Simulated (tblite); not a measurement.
Species: C3H12FPSi2 (charge +1 and doublet state).
Atom-mapped SMILES: `[CH3:1][CH2:2][CH2:3][Si@H:4]([F:5])[PH+:6][SiH3:7]` (hydrogens: H8, H9, H10 on C1; H11, H12 on C2; H13, H14 on C3; H15 on Si4; H16 on P6; H17, H18, H19 on Si7)

Cartesian coordinates in Å at the GFN2-xTB level; atoms count from 1:
```xyz
19
C3H12FPSi2 angstrom
C     -2.455    0.619    0.553
C     -1.696   -0.683    0.743
C     -1.196   -1.267   -0.581
Si     0.192   -0.245   -1.371
F      1.300   -1.178   -2.055
P      1.404    0.468    0.477
Si     3.648    0.582    1.028
H     -1.830    1.370    0.070
H     -3.334    0.458   -0.067
H     -2.787    1.011    1.511
H     -2.339   -1.410    1.240
H     -0.831   -0.506    1.406
H     -0.814   -2.279   -0.412
H     -2.042   -1.368   -1.263
H      0.025    0.892   -2.260
H      0.905    1.738    0.709
H      4.174    1.520    0.034
H      3.603    1.095    2.395
H      4.064   -0.806    0.866
```

Level: GFN2-xTB in tblite, geometry and Hessian alike; calculated harmonic values, unscaled, isolated species. Errors from tens to a few hundred cm⁻¹ against measured bands are possible. Modes of hydrogen on phosphorus and silicon can be 10 to 20 % off. One conformer, not necessarily the lowest. Open shells enter through the occupations alone, without spin polarisation, and single modes of such species can be off by tens of per cent.

Harmonic wavenumbers (cm⁻¹): 31.8, 39.0, 43.6, 61.9, 95.5, 102.8, 160.7, 191.0, 213.6, 250.7, 296.2, 318.1, 407.5, 411.7, 454.1, 479.7, 540.4, 617.4, 688.0, 691.7, 709.7, 714.6, 730.2, 756.7, 824.1, 856.9, 935.0, 1004.2, 1056.7, 1111.2, 1168.1, 1224.8, 1265.8, 1328.2, 1414.8, 1423.5, 1458.6, 1483.2, 1488.5, 2261.3, 2301.8, 2321.4, 2329.8, 2364.7, 2815.2, 2943.9, 2987.2, 2999.0, 3010.8, 3043.4, 3058.3.

A = 1906, B = 761.6, C = 597.6 MHz; mass 154.020 u (most abundant isotopes); point group C1, symmetry number 1; spin multiplicity 2.

What is the zero-point energy?

Half the sum of the wavenumbers: 29744 cm⁻¹ = 85.04 kcal/mol.

Give the ideal-gas entropy at 400 K and 1 bar in the rigid-rotor, harmonic-oscillator model (classical rotation).

Translation 42.49, rotation 31.17, vibration 58.38, spin (R ln 2) 1.38: S = 133.4 cal/(mol K).

And Cp and H(400 K) − H(0)?

Cp = 55.69 cal/(mol K), of which vibrations give 47.74 (their classical limit is 51 R = 101.3); H(400 K) − H(0) = 14.10 kcal/mol without the zero-point energy, 10.92 from vibrations.

What must be added to the electronic energy to get the Gibbs energy at 400 K and 1 bar?

ZPE + [H(400 K) − H(0)] − T·S = 85.04 + 14.10 − 53.37 = 45.77 kcal/mol.

Which modes carry the vibrational entropy at 400 K?

31.8 cm⁻¹: 6.30; 39.0 cm⁻¹: 5.89; 43.6 cm⁻¹: 5.67; 61.9 cm⁻¹: 4.98; 95.5 cm⁻¹: 4.12; 102.8 cm⁻¹: 3.98 cal/(mol K); the other 45 give 27.45 together.

Blend soft modes into free rotors: weight 1/[1 + (100 cm⁻¹/ν̃)⁴] for the oscillator and the rest for a rotor with moment μB/(μ + B), μ = h/(8π²ν), B = 10⁻⁴⁴ kg m². What vibrational entropy results?

50.82 cal/(mol K) in place of 58.38, which changes −T·S at 400 K by +3.03 kcal/mol.

How do the functions run with temperature in this model?

| T (K) | S (cal/(mol K)) | Cp (cal/(mol K)) | H − H(0) (kcal/mol) | G − H(0) (kcal/mol) | ln q(vib) |
| --- | --- | --- | --- | --- | --- |
| 150 | 92.3 | 30.7 | 3.10 | -10.74 | 6.19 |
| 250 | 110.6 | 41.8 | 6.74 | -20.91 | 10.22 |
| 298.15 | 118.4 | 46.7 | 8.87 | -26.43 | 12.02 |
| 600 | 158.7 | 68.9 | 26.64 | -68.56 | 22.12 |
| 900 | 189.3 | 82.0 | 49.42 | -120.93 | 30.61 |

q(vib) and H(0) count from the zero-point level.

Hindered rotation and anharmonicity are outside this model. Other conformers, if any are populated, would add a mixing term that is left out. The structure is chiral; the term R ln 2 for an equal mix with its mirror image is left out.

Hardware: one thread, Arm Neoverse V2 (aarch64), no GPU (shared host). Cost: 0.79 s. The figure is for the frequency step alone.
